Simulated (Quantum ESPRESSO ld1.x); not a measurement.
Values are calculated unless marked as measured or tabulated.
Np25+, configuration [Xe] 4f14. Level of theory: scalar-relativistic Kohn-Sham, relativistic LDA (MacDonald-Vosko exchange, VWN5 correlation), spin-unpolarised, spherical densities, point nucleus (ld1.x of Quantum ESPRESSO 7.5).

Normalised radial functions P(r) = r R(r), r in bohr:

r,5p,6s
0.001628,0.0134,0.1404
0.002154,0.0209,0.1616
0.002827,0.0320,0.1810
0.00374,0.0493,0.1968
0.004909,0.0744,0.2036
0.006496,0.1118,0.1952
0.008526,0.1625,0.1647
0.01128,0.2316,0.1025
0.01481,0.3124,0.0089
0.01959,0.3973,-0.1139
0.02572,0.4541,-0.2328
0.03403,0.4385,-0.3025
0.04466,0.2972,-0.2557
0.0591,-0.0037,-0.0525
0.07757,-0.3772,0.2356
0.1026,-0.6271,0.4235
0.1347,-0.4704,0.2717
0.1782,0.1573,-0.2175
0.234,0.7954,-0.5779
0.3096,0.7652,-0.2887
0.4063,-0.1291,0.4805
0.5376,-1.2013,0.7865
0.7057,-1.4694,-0.0002
0.9337,-0.9077,-1.0695
1.226,-0.2985,-1.1369
1.622,-0.0434,-0.4856
2.128,-0.0026,-0.0883
2.816,0.0000,-0.0052

5p: eigenvalue -766.10 eV, 3 radial nodes at r = 0.0589, 0.168, 0.394 bohr, <r> = 0.677 bohr, 90 % of the charge inside 0.949 bohr. 6s (empty): eigenvalue -496.12 eV, 5 radial nodes at r = 0.0151, 0.0623, 0.159, 0.345, 0.706 bohr, <r> = 1.06 bohr, 90 % of the charge inside 1.46 bohr.

Time and hardware: the calculation behind this took 1.4 s of wall time on one thread (processor not recorded).
